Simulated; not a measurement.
The numbers below are computed, except where a source is named.
Th2+, 88 electrons, occupied as [Rn] 5f1 6d1.

Code: a radial shooting solver on a logarithmic mesh with Libxc functionals. Model: Dirac Kohn-Sham, LB94 model potential, spin-unpolarised, spherical densities, finite nucleus; open shells fill j = l - 1/2 first; Fermi nuclear charge, rms radius 5.7848 fm.

Energy parts (Ry):
part                    energy
kinetic             64316.5988
electron-nucleus  -136289.7057
Hartree             19850.5234
(The LB94 potential has no energy functional, so no total or exchange-correlation energy is given.)

Orbitals (lengths in bohr, moments of r in powers of bohr):
| orbital | occ. | eigenvalue (Ry) | <1/r> | <r^4> |
|---|---|---|---|---|
| 1s1/2 | 2 | -8085.850 | 117.9 | 2.193e-07 |
| 2s1/2 | 2 | -1500.213 | 29.70 | 0.00003004 |
| 2p1/2 | 2 | -1448.081 | 29.72 | 0.00001722 |
| 2p3/2 | 4 | -1193.948 | 22.25 | 0.00003147 |
| 3s1/2 | 2 | -377.2523 | 10.82 | 0.001069 |
| 3p1/2 | 2 | -352.9927 | 10.75 | 0.0009079 |
| 3p3/2 | 4 | -294.8479 | 8.789 | 0.001408 |
| 3d3/2 | 4 | -255.2562 | 8.696 | 0.0008969 |
| 3d5/2 | 6 | -243.3067 | 8.290 | 0.001018 |
| 4s1/2 | 2 | -95.64185 | 4.621 | 0.02219 |
| 4p1/2 | 2 | -84.71901 | 4.523 | 0.02267 |
| 4p3/2 | 4 | -69.83241 | 3.842 | 0.03387 |
| 4d3/2 | 4 | -52.07345 | 3.666 | 0.03608 |
| 4d5/2 | 6 | -49.31250 | 3.524 | 0.04037 |
| 4f5/2 | 6 | -26.04199 | 3.256 | 0.04498 |
| 4f7/2 | 8 | -25.33240 | 3.202 | 0.04754 |
| 5s1/2 | 2 | -21.92762 | 2.049 | 0.4138 |
| 5p1/2 | 2 | -17.74551 | 1.939 | 0.5035 |
| 5p3/2 | 4 | -14.26973 | 1.680 | 0.7661 |
| 5d3/2 | 4 | -8.11947 | 1.456 | 1.358 |
| 5d5/2 | 6 | -7.61187 | 1.402 | 1.539 |
| 5f5/2 | 1 | -1.47537 | 0.8519 | 19.71 |
| 5f7/2 | 0 | -1.42710 | 0.8298 | 22.08 |
| 6s1/2 | 2 | -4.53658 | 0.8678 | 10.04 |
| 6p1/2 | 2 | -3.33160 | 0.7654 | 16.49 |
| 6p3/2 | 4 | -2.75106 | 0.6586 | 27.29 |
| 6d3/2 | 1 | -1.42249 | 0.4591 | 110.1 |
| 6d5/2 | 0 | -1.37636 | 0.4432 | 123.9 |

The highest occupied level is 6d3/2 at -19.354 eV. The configuration is held as typed, so some empty levels lie below it. For comparison, the ionisation energy in NIST's Atomic Spectra Database is 18.32 eV (semi-empirical). In exact Kohn-Sham theory the highest level is minus the ionisation energy, but local and semilocal functionals leave it too shallow, through self-interaction and a potential that decays too fast; potentials with the right tail come closer. Summed over all electrons, <r^2> = 61.14 bohr^2, which gives a Langevin (diamagnetic) susceptibility term of -48.4 x 10^-6 cm^3/mol. The electron density at the nucleus is 5.222e+06 e/bohr^3. The density falls to 0.001 e/bohr^3 at r = 4.07 bohr.

Beside tabulated values, note that spin-unpolarised runs miss the spin-polarisation part of the exchange energy of open shells.

Run time: the calculation behind this needed 0.21 s on one thread (processor not recorded).
